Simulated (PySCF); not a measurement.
An unknown is described by computed data only.

Formula: CH12SSi4.

| Quantity | Value |
| --- | --- |
| 1H NMR | chemical shifts (computed TMS as zero) by class: 4.99 (2 H), 4.61 (3 H), 4.17 (2 H), 3.50 (3 H), 0.13 (2 H) ppm [GIAO PBE0/pcSseg-1] |
| NMR, other nuclei | isotropic shieldings of nuclei other than C and H, by class: 375 (1 Si), 409 (1 Si), 430 (1 Si), 469 (1 Si), 824 (1 S) ppm [GIAO PBE0/pcSseg-1] |
| Rotational structure | rotational constants A, B, C: 1.864, 0.601, 0.585 GHz [GFN2-xTB] |
| Polarisability | 140.9 au [CAM-B3LYP/def2-SVPD] |
| UV, strongest line | among the 8 lowest singlet transitions: S7 at 7.36 eV (168 nm, f = 0.047) [TDDFT CAM-B3LYP/def2-SVPD] |
| 13C NMR | chemical shifts (computed TMS as zero) by class: -7.2 (1 C) ppm [GIAO PBE0/pcSseg-1] |

The electronic properties come from PySCF, for the isolated species, density fitting. Levels stand in brackets. Geometry: GFN2-xTB, one conformer, isolated molecule. Each NMR value is the plain mean over a class of atoms that symmetry, rotation or inversion makes alike.

Task: Give a SMILES that accounts for the data.

Result: Numbering: `[SiH3:1][SiH2:2][CH2:3][SiH2:4][S:5][SiH3:6]`. Its formula, CH12SSi4, gives 0 degrees of unsaturation, so no ring and no π bond. The one carbon: sp3 carbon bound to silicon [C3] (-7.2 ppm). Hydrogen classes from least to most shielded: 2 H on an SiH2 silicon, Si4 (4.99 ppm), 3 H on an SiH3 silicon, Si6 (4.61 ppm), 2 H on an SiH2 silicon, Si2 (4.17 ppm), 3 H on an SiH3 silicon, Si1 (3.50 ppm), 2 H on an sp3 carbon bound to silicon, C3 (0.13 ppm, a mean of values up to 0.7 ppm apart in this geometry). The other shieldings belong to: 375 ppm, SiH2 silicon [Si4]; 409 ppm, SiH3 silicon [Si6]; 430 ppm, SiH2 silicon [Si2]; 469 ppm, SiH3 silicon [Si1]; 824 ppm, sulfur bonded to 2 Si [S5]. The optimised geometry has point group C1 and is an asymmetric top. Structure: `[SiH3][SiH2]C[SiH2]S[SiH3]`. Computed isomers that give other values at the same levels: `CS[SiH2][SiH2][SiH2][SiH3]` (rotational constant A: 1.447 GHz; this holds for the one conformer computed); `CS[Si@@H]([SiH3])[SiH2][SiH3]` (13C chemical shifts (computed TMS as zero) by class: 15.3 (1 C) ppm). The assignments are read from this structure; whether some other isomer fits the data as well wasn't checked.

Shape of the structure used: `[SiH3:1][SiH2:2][CH2:3][SiH2:4][S:5][SiH3:6]`: Si1–Si2–C3–Si4 -54°, Si2–C3–Si4–S5 -49°, C3–Si4–S5–Si6 -61°.

Wall time of the runs with 18 atoms in the input: PBE0/pcSseg-1 NMR shielding (2 runs), 31 to 62 s each; TDDFT PBE0/def2-SVPD, 48 s; TDDFT CAM-B3LYP/def2-SVPD, 1.9 min. They ran on one thread of Arm Neoverse N1 or Arm Neoverse V1 (where recorded). The times give a sense of scale, and aren't a controlled comparison. Some hosts were shared with other jobs, which can slow a run.
